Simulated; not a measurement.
A set of 12 reactions (ligand exchange), with CCSD(T)/CBS values in kJ/mol:

```tsv
reaction	ΔE
`[SiH3][O][Cd][Cl]` + H₂S → `[SH][Cd][Cl]` + `O[SiH3]`	-68.3
`BN[SiH2]CO` + `CC(N)O` → `BNC(C)O` + `N[SiH2]CO`	-19.2
`CO[SiH2][SiH3]` + `C[SiH](N)[AlH2]` → `C[SiH]([AlH2])N[SiH3]` + `CO[SiH3]`	-78.3
`[OH][Al]([F])[SiH3]` + CH₃OH → `C[O][Al]([OH])[SiH3]` + H–F	52.5
`[NH2][Al]([OH])[SH]` + NH₃ → `[NH2][Al]([NH2])[SH]` + H₂O	47.5
`[NH2][Al]([NH2])[O][SiH3]` + H₂S → `[NH2][Al]([SH])[O][SiH3]` + NH₃	-28.2
`[AlH2][CH2]C(Cl)Cl` + `NB(O)F` → `OB(F)[NH][AlH2]` + `CC(Cl)Cl`	-92.6
`N=[C]([AlH2])[SiH3]` + `NC#C[SiH3]` → `[AlH2][NH]C#C[SiH3]` + `N=C[SiH3]`	-119.0
`[SiH3][NH][SnH2][SiH3]` + `[OH][AlH2]` → `[AlH2][O][SnH2][SiH3]` + `N[SiH3]`	-23.1
`[NH2][Al]([OH])[F]` + `O[SiH3]` → `[OH][Al]([F])[O][SiH3]` + NH₃	-69.3
`[NH2][Al]([OH])[SH]` + H–F → `[NH2][Al]([F])[SH]` + H₂O	-52.6
`Cl[SiH2]Br` + `BO` → `BO[SiH2]Br` + HCl	4.9
```

Program: an electronic-structure code. Geometries: PBE0-D4/def2-TZVP. ΔE: electronic, gas phase. CCSD(T)/CBS adds triple-zeta CCSD(T) − MP2 to the extrapolated MP2 energy (def2 sets, frozen cores). This one scheme is used for every species. DFT in def2-TZVPP. B3LYP here is the variant with VWN-RPA as its local correlation; programs differ in this. def2 core potentials past Kr. For Br, Cd, Sn outer-core shells are correlated without core-valence functions, which leaves a few kJ/mol of doubt a bond. Scalar relativity is left out up to krypton. One conformer a species, not always the lowest. Close contacts that the SMILES don't draw, and that count in the energies: H···Al 2.00 Å in `C[SiH]([AlH2])N[SiH3]`; Cl···Al 2.53 Å in `[AlH2][CH2]C(Cl)Cl`.

(1) Give the mean, mean absolute and largest difference (level minus CCSD(T)/CBS, kJ/mol) for: r2SCAN-D4, B3LYP-D4, ωB97X-V, ωB97M-V, B2PLYP, r2SCAN, B3LYP, HF/def2-TZVPP, CCSD/def2-TZVPP, HF/def2-QZVPP, MP2/def2-QZVPP, SCS-MP2/def2-QZVPP, HF/CBS(def2), CCSD/CBS(def2). (Best estimate.)

The largest T1 diagnostic in the set is 0.014, for `[AlH2][O][SnH2][SiH3]` (customary mark 0.02).

CCSD(T)/CBS is a level of theory with its own doubt, and the functionals carry their triple-zeta basis error, so these figures describe this set and don't rank the functionals.

## Answers

(1) The calculation gave: 
```tsv
level	mean	mean absolute	largest
r2SCAN-D4	0.9	3.1	8.6
B3LYP-D4	0.6	1.6	4.3
ωB97X-V	1.5	2.3	4.2
ωB97M-V	1.0	2.3	4.6
B2PLYP	0.4	3.0	-6.1
r2SCAN	1.1	3.5	7.9
B3LYP	1.4	4.6	12.7
HF/def2-TZVPP	-2.7	8.7	-24.0
CCSD/def2-TZVPP	0.0	2.9	6.7
HF/def2-QZVPP	-3.0	9.4	-24.4
MP2/def2-QZVPP	-1.1	2.1	-9.0
SCS-MP2/def2-QZVPP	-1.0	3.1	-6.8
HF/CBS(def2)	-3.0	9.5	-24.5
CCSD/CBS(def2)	-0.4	1.6	-4.6
```

Wall times of runs on species here (2 to 15 atoms): PBE0-D4/def2-TZVPP single point (41 runs), 0.15 to 6.5 s each on 2 to 4 threads, plus one NVIDIA H100 GPU for one of the runs; r2SCAN-D4/def2-TZVPP single point (41 runs), 0.45 to 9.5 s each on 2 to 4 threads, plus one NVIDIA H100 GPU for one of the runs; wB97X-V/def2-TZVPP single point (41 runs), 0.4 to 17 s each on 2 to 4 threads, plus one NVIDIA H100 GPU for one of the runs; CCSD(T)/def2-QZVPP single point (9 runs), 0.75 to 87 s each on 2 to 4 threads; PBE0-D4/def2-TZVP relaxation (41 runs), 0.6 s to 4.9 min each on 2 to 4 threads, plus one NVIDIA H100 GPU for one of the runs; PBE0-D4/def2-TZVP vibrational analysis (35 runs), 0.8 s to 3.1 min each on 2 to 4 threads. They ran on various AMD EPYC and Arm Neoverse processors (where recorded). Some hosts and some GPUs were shared, and the program was a development build.
